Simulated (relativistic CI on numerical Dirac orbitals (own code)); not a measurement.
# Rg XLII: computed level list

Calculated at this level of theory: Dirac-Coulomb-Breit CI, orbitals from a KLI potential per configuration, a model potential for QED, unscaled Slater integrals (own radial code, finite nucleus).

Configuration list (outside the closed core [Kr] 4d10 4f14): 5s2.5p6.5d2, 5s2.5p6.5d.5f, 5s2.5p5.5d3, 5s2.5p6.5d.5g, 5s2.5p6.5d.6s, 5s2.5p5.5d2.5f, 5s.5p6.5d3, 5s2.5p6.5f.6s, 5s2.5p5.5d2.5g, 5s2.5p6.5d.6p, 5s.5p6.5d2.5f, 5s2.5p6.5f.5g, 5s2.5p6.6s.6p, 5s2.5p6.5d.6d, 5s2.5p5.5d2.6s, 5s.5p6.5d2.5g, 5s2.5p6.5g.6p, 5s2.5p6.5d.6f, 5s2.5p5.5d2.6p, 5s2.5p6.5d.7s, 5s2.5p6.5f2, 5s2.5p5.5f3, 5s2.5p6.5g2, 5s2.5p5.5f.5g2, 5s2.5p6.6s2, 5s2.5p5.5f.6s2, 5p6.5d4, 5p5.5d5, 5p5.5d4.5f, 5s2.5p6.5f.6p, 5s2.5p5.5f2.6p, 5s2.5p6.5g.6s, 5s2.5p5.5f.5g.6s, 5s2.5p6.6p2, 5s2.5p5.5f.6p2. Double excitations out of closed p, d and f shells are left out; levels of such configurations are missing from the list, as are those of other unlisted configurations, and high levels can miss mixing partners. These lack a partner that the ground configuration has and come out too high: 5s2.5p5.5d2.5g, 5s.5p6.5d2.5f, 5s2.5p5.5d2.6s, 5s.5p6.5d2.5g, 5s2.5p5.5d2.6p.

The lowest level is 5s2.5p6.5d2 3F_2, with 71 % of that term; Hund's rules for 5s2.5p6.5d2 give 3F with J = 2, in agreement.

```
No.  Configuration  Term  J  E (cm⁻¹)    %    Next component (%)  Lifetime (s)         jj configuration (%)
  1    5s2.5p6.5d2    3F  2         0   71                 25 1D                               5d3/2^2 (99)
  2    5s2.5p6.5d2    3P  0     60548   67                 33 1S      1.84e-01                 5d3/2^2 (99)
  3    5s2.5p6.5d2    3F  3    305029   99                            1.94e-06             5d3/2 5d5/2 (99)
  4    5s2.5p6.5d2    3P  2    331350   50                 27 1D      4.12e-06             5d3/2 5d5/2 (99)
  5    5s2.5p6.5d2    3P  1    340973   99                            3.35e-06             5d3/2 5d5/2 (99)
  6    5s2.5p6.5d2    1G  4    342591   74                 26 3F      6.60e-04             5d3/2 5d5/2 (99)
  7    5s2.5p6.5d2    3F  4    631579   74                 25 1G      1.48e-06                 5d5/2^2 (99)
  8    5s2.5p6.5d2    1D  2    653032   47                 46 3P      1.42e-06                 5d5/2^2 (99)
  9    5s2.5p6.5d2    1S  0    717881   67                 33 3P      1.04e-06                 5d5/2^2 (99)
 10    5s2.5p5.5d3   3D°  2   1323573   28                18 5F°      6.69e-11         5p3/2^3 5d3/2^3 (98)
 11    5s2.5p5.5d3   5D°  1   1341334   26                23 3P°      4.39e-11         5p3/2^3 5d3/2^3 (95)
 12    5s2.5p5.5d3   3P°  0   1346915   48                45 5D°      4.00e-09         5p3/2^3 5d3/2^3 (98)
 13    5s2.5p5.5d3   3F°  3   1358628   25                18 3G°      1.36e-10         5p3/2^3 5d3/2^3 (98)
 14    5s2.5p5.5d3   5F°  3   1596605   37                23 5D°      9.82e-11   5p3/2^3 5d3/2^2 5d5/2 (98)
 15    5s2.5p5.5d3   5S°  2   1613999   27                22 3P°      7.71e-11   5p3/2^3 5d3/2^2 5d5/2 (98)
 16    5s2.5p5.5d3   5G°  4   1616613   30                22 3F°      1.62e-10   5p3/2^3 5d3/2^2 5d5/2 (98)
 17    5s2.5p5.5d3   5D°  2   1632728   37                35 3F°      4.38e-11   5p3/2^3 5d3/2^2 5d5/2 (97)
 18    5s2.5p5.5d3   5D°  1   1635518   41                34 3D°      5.99e-11   5p3/2^3 5d3/2^2 5d5/2 (99)
 19    5s2.5p5.5d3   3G°  5   1643337   33                32 3H°      7.33e-11   5p3/2^3 5d3/2^2 5d5/2 (98)
 20    5s2.5p5.5d3   5D°  0   1643401   39                38 3P°      6.24e-11   5p3/2^3 5d3/2^2 5d5/2 (97)
 21    5s2.5p5.5d3   3G°  3   1646011   44                23 3F°      7.08e-11   5p3/2^3 5d3/2^2 5d5/2 (98)
 22    5s2.5p5.5d3   3F°  4   1646369   30                20 3H°      8.75e-11   5p3/2^3 5d3/2^2 5d5/2 (98)
 23    5s2.5p5.5d3   3H°  6   1648241   43                26 3I°      6.24e-03   5p3/2^3 5d3/2^2 5d5/2 (99)
 24    5s2.5p5.5d3   3G°  4   1669970   33                24 3F°      1.67e-10   5p3/2^3 5d3/2^2 5d5/2 (99)
 25    5s2.5p5.5d3   3D°  2   1673533   32                24 1D°      8.57e-11   5p3/2^3 5d3/2^2 5d5/2 (98)
 26    5s2.5p5.5d3   3S°  1   1673690   32                26 3P°      3.92e-11   5p3/2^3 5d3/2^2 5d5/2 (98)
 27    5s2.5p5.5d3   3G°  3   1679143   26                22 3F°      5.84e-11   5p3/2^3 5d3/2^2 5d5/2 (97)
 28    5s2.5p5.5d3   3G°  5   1700191   31                31 1H°      1.89e-10   5p3/2^3 5d3/2^2 5d5/2 (99)
 29    5s2.5p5.5d3   3F°  4   1720486   39                20 3G°      4.53e-10   5p3/2^3 5d3/2^2 5d5/2 (97)
 30    5s2.5p5.5d3   3P°  2   1731421   33                21 3D°      4.15e-11   5p3/2^3 5d3/2^2 5d5/2 (97)
 31    5s2.5p5.5d3   3G°  3   1740107   50                20 1F°      1.80e-12   5p3/2^3 5d3/2^2 5d5/2 (79)
 32    5s2.5p5.5d3   3D°  3   1765838   42                16 3F°      1.96e-11   5p3/2^3 5d3/2^2 5d5/2 (96)
 33    5s2.5p5.5d3   3F°  2   1775181   42                18 1D°      1.02e-12   5p3/2^3 5d3/2^2 5d5/2 (81)
 34    5s2.5p5.5d3   3D°  1   1810099   38                18 5F°      5.54e-13   5p3/2^3 5d3/2^2 5d5/2 (96)
 35    5s2.5p5.5d3   3D°  1   1827373   38                24 1P°      1.13e-12   5p3/2^3 5d3/2^2 5d5/2 (75)
 36    5s2.5p5.5d3   5F°  4   1906909   28                27 5D°      2.69e-10   5p3/2^3 5d3/2 5d5/2^2 (98)
 37    5s2.5p5.5d3   3D°  2   1922177   29                22 3F°      1.71e-10   5p3/2^3 5d3/2 5d5/2^2 (97)
 38    5s2.5p5.5d3   5G°  5   1925642   44                22 5F°      8.12e-11   5p3/2^3 5d3/2 5d5/2^2 (97)
 39    5s2.5p5.5d3   5G°  6   1941093   49                24 3I°      2.12e-06   5p3/2^3 5d3/2 5d5/2^2 (98)
 40    5s2.5p5.5d3   5D°  3   1950749   21                17 3G°      2.24e-11   5p3/2^3 5d3/2 5d5/2^2 (91)
 41    5s2.5p5.5d3   3D°  2   1951512   33                12 5D°      2.56e-11   5p3/2^3 5d3/2 5d5/2^2 (93)
 42    5s2.5p5.5d3   3G°  4   1956070   37                16 5D°      3.95e-11   5p3/2^3 5d3/2 5d5/2^2 (89)
 43    5s2.5p5.5d3   3P°  1   1956297   62                18 5D°      4.49e-11   5p3/2^3 5d3/2 5d5/2^2 (98)
 44  5s2.5p6.5d.5f   3H°  4   1960118   73                15 1G°      1.02e-10             5d3/2 5f5/2 (90)
 45    5s2.5p5.5d3   3I°  7   1962662  100                            5.47e-06  5p3/2^3 5d3/2 5d5/2^2 (100)
 46    5s2.5p5.5d3   3G°  5   1963582   38                34 3H°      7.58e-11   5p3/2^3 5d3/2 5d5/2^2 (96)
 47    5s2.5p5.5d3   3F°  4   1965706   44                18 3G°      3.20e-11   5p3/2^3 5d3/2 5d5/2^2 (83)
 48    5s2.5p5.5d3   3D°  3   1968237   50                14 3F°      5.62e-11   5p3/2^3 5d3/2 5d5/2^2 (92)
 49    5s2.5p5.5d3   3G°  5   1981441   55                18 1H°      3.24e-11   5p3/2^3 5d3/2 5d5/2^2 (88)
 50    5s2.5p5.5d3   3F°  3   1987133   35                30 3D°      5.59e-11   5p3/2^3 5d3/2 5d5/2^2 (97)
 51    5s2.5p5.5d3   1G°  4   1992952   38                22 3F°      5.01e-10   5p3/2^3 5d3/2 5d5/2^2 (98)
 52    5s2.5p5.5d3   3H°  6   2000205   68                25 1I°      4.34e-06  5p3/2^3 5d3/2 5d5/2^2 (100)
 53    5s2.5p5.5d3   3D°  1   2000558   56                15 1P°      6.99e-11   5p3/2^3 5d3/2 5d5/2^2 (99)
 54    5s2.5p5.5d3   3P°  0   2004470   78                19 5D°      1.35e-10   5p3/2^3 5d3/2 5d5/2^2 (98)
 55    5s2.5p5.5d3   3F°  2   2016049   39                37 1D°      2.39e-11   5p3/2^3 5d3/2 5d5/2^2 (96)
 56    5s2.5p5.5d3   3G°  3   2027103   21                20 5P°      1.75e-11   5p3/2^3 5d3/2 5d5/2^2 (82)
 57  5s2.5p6.5d.5f   3F°  2   2041202   38                12 1D°      5.48e-13             5d3/2 5f5/2 (53)
 58    5s2.5p5.5d3   3F°  4   2043908   47                33 3G°      2.95e-11   5p3/2^3 5d3/2 5d5/2^2 (92)
 59  5s2.5p6.5d.5f   3P°  2   2045912   18    17 5s2.5p5.5d3 3P°      1.25e-12   5p3/2^3 5d3/2 5d5/2^2 (55)
 60    5s2.5p5.5d3   3G°  5   2055159   39                30 1H°      3.17e-11   5p3/2^3 5d3/2 5d5/2^2 (83)
 61    5s2.5p5.5d3   3P°  1   2068931   38                34 3D°      2.90e-11   5p3/2^3 5d3/2 5d5/2^2 (96)
 62    5s2.5p5.5d3   3F°  3   2082027   37                29 1F°      5.45e-12   5p3/2^3 5d3/2 5d5/2^2 (91)
 63    5s2.5p5.5d3   3D°  2   2092246   40                17 1D°      1.54e-12   5p3/2^3 5d3/2 5d5/2^2 (83)
 64    5s2.5p5.5d3   3F°  3   2097815   32                17 1F°      9.40e-13   5p3/2^3 5d3/2 5d5/2^2 (75)
 65    5s2.5p5.5d3   3D°  2   2098389   43                19 1D°      4.43e-12   5p3/2^3 5d3/2 5d5/2^2 (95)
 66  5s2.5p6.5d.5f   1G°  4   2107420   21                20 3H°      1.26e-12   5p3/2^3 5d3/2 5d5/2^2 (41)
 67    5s2.5p5.5d3   3P°  1   2111187   40                30 3D°      1.11e-12   5p3/2^3 5d3/2 5d5/2^2 (76)
 68    5s2.5p5.5d3   3P°  0   2116228   70  16 5s2.5p6.5d.5f 3P°      1.27e-12   5p3/2^3 5d3/2 5d5/2^2 (82)
 69    5s2.5p5.5d3   3S°  1   2140975   22                17 3D°      2.90e-13   5p3/2^3 5d3/2 5d5/2^2 (52)
 70  5s2.5p6.5d.5f   3H°  5   2144652   74    11 5s2.5p5.5d3 1H°      1.34e-12             5d3/2 5f7/2 (57)
```

Energies count from the lowest computed level; ° marks odd parity; lifetimes are radiative, by E1, M1, E2, M2, E3 decay to levels of this space only. Filled j subshells are mostly left out of the jj labels.

The mean weight of the leading LS term, summed over parents, in these 70 levels is 45 %, and that of the leading jj configuration (from the same eigenvectors) 91 %, so jj coupling describes them better and the LS labels are nominal.

At this charge energies of transitions that change n are usually good to better than 1 %, and those within a shell (Δn = 0) to a few per cent.

LS names give the leading component of a level, which can be under half, so a name can repeat, a term be missing and a line seem to break the LS rules.

Time and hardware: the run behind this needed 11 s of wall time on one thread of Arm Neoverse V1. The host was shared with other jobs, which can slow a run.
